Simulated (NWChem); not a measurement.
```
              SMILES  formula  geometry optimised at
-  -----------------  -------  ---------------------
A         [SH][InH2]    InH3S          PBE0/def2-SVP
B      [I][AlH][CH3]   CH4AlI          PBE0/def2-SVP
C  [SiH3][SbH][SiH3]  Si2SbH7    PBE-D3(BJ)/def2-SVP
D           C(BF)C=C   C3H6BF          PBE0/def2-SVP
```

Problem. Rank by dipole moment, lowest first, as NWChem gives it at PBE/def2-SVP; def2 core potentials past Kr. Flexible species stand in one conformer each, which need not be the lowest.

Solution. C (0.20 D), D (0.78 D), A (1.43 D), B (1.79 D)
